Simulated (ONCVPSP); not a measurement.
## Pseudopotential generation for neptunium (Np): ONCV, PBE, scalar-relativistic.

The input file (ONCVPSP 4.0.1):

```
# ATOM AND REFERENCE CONFIGURATION
# atsym  z   nc   nv     iexc    psfile
  Np 93.00   13    4        4      upf
#
#   n    l    f
    1    0    2.00
    2    0    2.00
    2    1    6.00
    3    0    2.00
    3    1    6.00
    3    2   10.00
    4    0    2.00
    4    1    6.00
    4    2   10.00
    4    3   14.00
    5    0    2.00
    5    1    6.00
    5    2   10.00
    5    3    4.00
    6    0    2.00
    6    1    6.00
    6    2    1.00
#
# PSEUDOPOTENTIAL AND OPTIMIZATION
# lmax
    3
#
#   l,   rc,      ep,       ncon, nbas, qcut
    0    1.50    0.00    4    7    3.70
    1    2.10    0.00    4    9    4.40
    2    3.40    0.00    4    9    5.30
    3    1.65    0.00    4    9   12.10
#
# LOCAL POTENTIAL
# lloc, lpopt,  rc(5),   dvloc0
    4    5    0.95   -1.00
#
# VANDERBILT-KLEINMAN-BYLANDER PROJECTORs
# l, nproj, debl
    0    2    0.50
    1    1    4.00
    2    2    2.70
    3    2    1.30
#
# MODEL CORE CHARGE
# icmod, fcfact, rcfact
    0    0.00    0.00
#
# LOG DERIVATIVE ANALYSIS
# epsh1, epsh2, depsh
   -4.00    5.00    0.02
#
# OUTPUT GRID
# rlmax, drl
    6.00    0.01
#
# TEST CONFIGURATIONS
# ncnf
    4
# nvcnf
#   n    l    f
    5
    5    3    4.00
    6    0    2.00
    6    1    6.00
    6    2    1.00
    7    0    2.00
#
    5
    5    3    4.00
    6    0    2.00
    6    1    6.00
    6    2    1.00
    7    0    1.00
#
    4
    5    3    4.00
    6    0    2.00
    6    1    6.00
    6    2    0.00
#
    6
    5    3    4.00
    6    0    2.00
    6    1    6.00
    6    2    0.00
    7    0    2.00
    7    1    1.00
#
```

Command:

```bash
oncvpsp.x < Np.dat > Np.out
```

Resulting log (shortened: citation, most of the input echo, consistency checks and plot data are left out):

```
ONCVPSP  (Optimized Norm-Conservinng Vanderbilt PSeudopotential)
scalar-relativistic version 4.0.1

#   n    l    f        energy (Ha)
    1    0    2.00    -4.3821226E+03
    2    0    2.00    -8.2316167E+02
    2    1    6.00    -6.8078547E+02
    3    0    2.00    -2.0897361E+02
    3    1    6.00    -1.6958253E+02
    3    2   10.00    -1.3612425E+02
    4    0    2.00    -5.4001221E+01
    4    1    6.00    -4.1148137E+01
    4    2   10.00    -2.8454221E+01
    4    3   14.00    -1.5071036E+01
    5    0    2.00    -1.2468444E+01
    5    1    6.00    -8.4761571E+00
    5    2   10.00    -4.3343258E+00
    5    3    4.00    -6.4332015E-01
    6    0    2.00    -2.3254540E+00
    6    1    6.00    -1.3690939E+00
    6    2    1.00    -5.2595342E-01

Reference configufation results
  iterations    21
  all-electron total energy (Ha)   -2.87666238D+04

Begin loop to  construct optimized pseudo wave functions
and semi-local pseudopoentials for all angular momenta

WARNING wellstate: negative energy specified for n= 7 l=  0
WARNING scattering state with energy  0.25000000
WARNING will be used for the first projector

   Wellstate for l =  0  n =  8
     eigenvalue =   0.2500
     asymptotic potential =   0.7500
     half-point radius =  4.5025

Calculating optimized projector #   1

 for l=   0

    Fraction of norm inside rc  0.591132
    Optimizing pswf for qcut=   3.69 a_B^-1,  ecut=   6.82 Ha
    Residual kinetic energy error=  9.27D-02 Ha

    Energy error per electron        Cutoff
         Ha          eV             Ha
         0.01000     0.27211       36.16
         0.00100     0.02721       50.41
         0.00010     0.00272       58.50
         0.00001     0.00027       81.21

Calculating optimized projector #   2

 for l=   0

    Fraction of norm inside rc  0.041316
    Optimizing pswf for qcut=   3.69 a_B^-1,  ecut=   6.82 Ha
    Residual kinetic energy error=  3.05D-02 Ha

    Energy error per electron        Cutoff
         Ha          eV             Ha
         0.01000     0.27211        9.29
         0.00100     0.02721       32.40
         0.00010     0.00272       65.53
         0.00001     0.00027       81.09

Calculating optimized projector #   1

 for l=   1

    Fraction of norm inside rc  0.748418
    Optimizing pswf for qcut=   4.39 a_B^-1,  ecut=   9.64 Ha
    Residual kinetic energy error=  8.74D-04 Ha

    Energy error per electron        Cutoff
         Ha          eV             Ha
         0.01000     0.27211        4.04
         0.00100     0.02721        9.49
         0.00010     0.00272       52.66
         0.00001     0.00027       64.25

   Wellstate for l =  2  n = 10
     eigenvalue =   2.1740
     asymptotic potential =   2.6740
     half-point radius =  6.2561

Calculating optimized projector #   1

 for l=   2

    Fraction of norm inside rc  0.782375
    Optimizing pswf for qcut=   5.29 a_B^-1,  ecut=  14.01 Ha
    Residual kinetic energy error=  7.03D-10 Ha

    Energy error per electron        Cutoff
         Ha          eV             Ha
         0.01000     0.27211        3.93
         0.00100     0.02721        5.49
         0.00010     0.00272        6.94
         0.00001     0.00027        8.29

Calculating optimized projector #   2

 for l=   2

    Fraction of norm inside rc  0.135568
    Optimizing pswf for qcut=   5.29 a_B^-1,  ecut=  14.01 Ha
    Residual kinetic energy error=  1.28D-07 Ha

    Energy error per electron        Cutoff
         Ha          eV             Ha
         0.01000     0.27211        5.27
         0.00100     0.02721        6.61
         0.00010     0.00272        8.48
         0.00001     0.00027       11.28

   Wellstate for l =  3  n =  6
     eigenvalue =   0.6567
     asymptotic potential =   1.1567
     half-point radius =  2.9449

Calculating optimized projector #   1

 for l=   3

    Fraction of norm inside rc  0.736291
    Optimizing pswf for qcut=  12.09 a_B^-1,  ecut=  73.08 Ha
    Residual kinetic energy error=  9.76D-09 Ha

    Energy error per electron        Cutoff
         Ha          eV             Ha
         0.01000     0.27211       39.70
         0.00100     0.02721       48.12
         0.00010     0.00272       55.22
         0.00001     0.00027       60.89

Calculating optimized projector #   2

 for l=   3

    Fraction of norm inside rc  0.122173
    Optimizing pswf for qcut=  12.09 a_B^-1,  ecut=  73.08 Ha
    Residual kinetic energy error=  1.13D-08 Ha

    Energy error per electron        Cutoff
         Ha          eV             Ha
         0.01000     0.27211       37.21
         0.00100     0.02721       46.66
         0.00010     0.00272       54.44
         0.00001     0.00027       60.80

Construct Vanderbilt / Kleinmman-Bylander projectors

B matrix Hermiticity error, ll=   0
   1   2   -2.9777E-04

  Orthonormal projector coefficients  2.3080E+01  3.0763E+00

B matrix Hermiticity error, ll=   2
   1   2   -1.0562E-04

  Orthonormal projector coefficients  7.9421E+00  5.0115E-01

B matrix Hermiticity error, ll=   3
   1   2    2.4519E-04

  Orthonormal projector coefficients  6.5812E+00 -1.9114E+00

Pseudoatom total energy  -59.757127

Diagnostic tests using Vanderbilt-Kleinman-Bylander pseudopotentials
  1 or more projectors used as specified by nproj input data

   l    rcore       rmatch      e in        delta e   norm test  slope test

   0   1.5081781   1.5539696  -2.3254540  -0.0000191   1.0001539   1.0001832
   0   1.5081781   1.5539696   0.2500000  -0.0000010   1.0005197   1.0005197

   1   2.1083346   2.1723483  -1.3690939  -0.0000042   0.9999969   1.0000077

   2   3.4023423   3.5056448  -0.5259534  -0.0000002   1.0000412   1.0000462
   2   3.4023423   3.5056448   2.1740466   0.0000039   1.0000842   1.0000842

   3   1.6596645   1.7100556  -0.6433201  -0.0000044   1.0001760   1.0001556
   3   1.6596645   1.7100556   0.6566799  -0.0000145   1.0004079   1.0004079

 Testing for bound ghosts
   n   l    E NL Schr. Eq   E Basis Diag.   E Cutoff

       0                      -15.477203     82.54  WARNING - GHOST(-)
   1   0       -2.325473       -2.325354     82.54

       1                      -10.181173     68.17  WARNING - GHOST(-)
   2   1       -1.369098       -1.369075     68.17

       2                       -1.421698     38.34  WARNING - GHOST(-)
   3   2       -0.525954       -0.525941     38.34

   4   3       -0.643325       -0.642064    179.22

 Testing for highly-localized positive-energy ghosts
       l    <radius>/rc     E Basis Diag.   E Cutoff

       0        0.922338        7.249940     82.54  WARNING - GHOST(+)

Test configuration 0

   n   l     f        eae           eps        diff
   1   0  2.0000-4382.12256016
   2   0  2.0000 -823.16167157
   2   1  6.0000 -680.78547106
   3   0  2.0000 -208.97361063
   3   1  6.0000 -169.58252759
   3   2 10.0000 -136.12425384
   4   0  2.0000  -54.00122133
   4   1  6.0000  -41.14813707
   4   2 10.0000  -28.45422147
   4   3 14.0000  -15.07103630
   5   0  2.0000  -12.46844415
   5   1  6.0000   -8.47615706
   5   2 10.0000   -4.33432583
   5   3  4.0000   -0.64332015   -0.64332453   -4.38D-06
   6   0  2.0000   -2.32545404   -2.32547314   -1.91D-05
   6   1  6.0000   -1.36909392   -1.36909812   -4.20D-06
   6   2  1.0000   -0.52595342   -0.52595360   -1.86D-07

    Total energies and differences
      AE_ref= -2.87666238D+04  AE_tst= -2.87666238D+04  dif=  0.00D+00
      PS_ref= -5.97571275D+01  PS_tst= -5.97571275D+01  dif=  5.68D-14
      PSP excitation error= -5.68D-14

Test configuration 1

   n   l     f        eae           eps        diff
   1   0  2.0000-4381.63090390
   2   0  2.0000 -822.67236553
   2   1  6.0000 -680.29612581
   3   0  2.0000 -208.48534622
   3   1  6.0000 -169.09426325
   3   2 10.0000 -135.63601711
   4   0  2.0000  -53.51278466
   4   1  6.0000  -40.65970604
   4   2 10.0000  -27.96584049
   4   3 14.0000  -14.58276134
   5   0  2.0000  -11.98030873
   5   1  6.0000   -7.98796134
   5   2 10.0000   -3.84608723
   5   3  4.0000   -0.15698419   -0.15682700    1.57D-04
   6   0  2.0000   -1.83585275   -1.83590452   -5.18D-05
   6   1  6.0000   -0.88170864   -0.88192799   -2.19D-04
   6   2  1.0000   -0.08316940   -0.08329221   -1.23D-04
   7   0  2.0000   -0.15818048   -0.15818009    3.93D-07

    Total energies and differences
      AE_ref= -2.87666238D+04  AE_tst= -2.87673246D+04  dif= -7.01D-01
      PS_ref= -5.97571275D+01  PS_tst= -6.04584052D+01  dif= -7.01D-01
      PSP excitation error=  4.22D-04

Test configuration 2

   n   l     f        eae           eps        diff
   1   0  2.0000-4381.85835401
   2   0  2.0000 -822.89883156
   2   1  6.0000 -680.52260873
   3   0  2.0000 -208.71143963
   3   1  6.0000 -169.32035813
   3   2 10.0000 -135.86209176
   4   0  2.0000  -53.73897273
   4   1  6.0000  -40.88589507
   4   2 10.0000  -28.19201030
   4   3 14.0000  -14.80889190
   5   0  2.0000  -12.20643579
   5   1  6.0000   -8.21412861
   5   2 10.0000   -4.07228934
   5   3  4.0000   -0.38282023   -0.38279556    2.47D-05
   6   0  2.0000   -2.06291739   -2.06299867   -8.13D-05
   6   1  6.0000   -1.10859206   -1.10875298   -1.61D-04
   6   2  1.0000   -0.29015956   -0.29025277   -9.32D-05
   7   0  1.0000   -0.34711395   -0.34714467   -3.07D-05

    Total energies and differences
      AE_ref= -2.87666238D+04  AE_tst= -2.87670741D+04  dif= -4.50D-01
      PS_ref= -5.97571275D+01  PS_tst= -6.02077208D+01  dif= -4.51D-01
      PSP excitation error=  2.58D-04

Test configuration 3

   n   l     f        eae           eps        diff
   1   0  2.0000-4382.48160678
   2   0  2.0000 -823.52159639
   2   1  6.0000 -681.14543860
   3   0  2.0000 -209.33130051
   3   1  6.0000 -169.94018444
   3   2 10.0000 -136.48223063
   4   0  2.0000  -54.35845077
   4   1  6.0000  -41.50534430
   4   2 10.0000  -28.81143249
   4   3 14.0000  -15.42804566
   5   0  2.0000  -12.82468037
   5   1  6.0000   -8.83246131
   5   2 10.0000   -4.69121559
   5   3  4.0000   -0.99478084   -0.99393952    8.41D-04
   6   0  2.0000   -2.68127359   -2.68116696    1.07D-04
   6   1  6.0000   -1.71451357   -1.71477554   -2.62D-04

    Total energies and differences
      AE_ref= -2.87666238D+04  AE_tst= -2.87659495D+04  dif=  6.74D-01
      PS_ref= -5.97571275D+01  PS_tst= -5.90822303D+01  dif=  6.75D-01
      PSP excitation error= -6.25D-04

Test configuration 4

psatom: WARNING lschvkbb convergence error n,l,iter=   3   1   2
ea(ii),et,emin,emax -5.928305E-01 -6.521136E-01 -6.521136E-01 -6.521136E-01
run_config: WARNING for fully non-local PS atom, stg. 2
 WARNING no output for configuration 5
```

Note: ghosts flagged at negative energy: s at -421.2 eV, p at -277.0 eV, d at -38.7 eV; GHOST(+) flagged for s at 197.3 eV. A true bound ghost makes a file unfit for plane-wave use.

The run took about 5 s on one core of a shared server CPU.
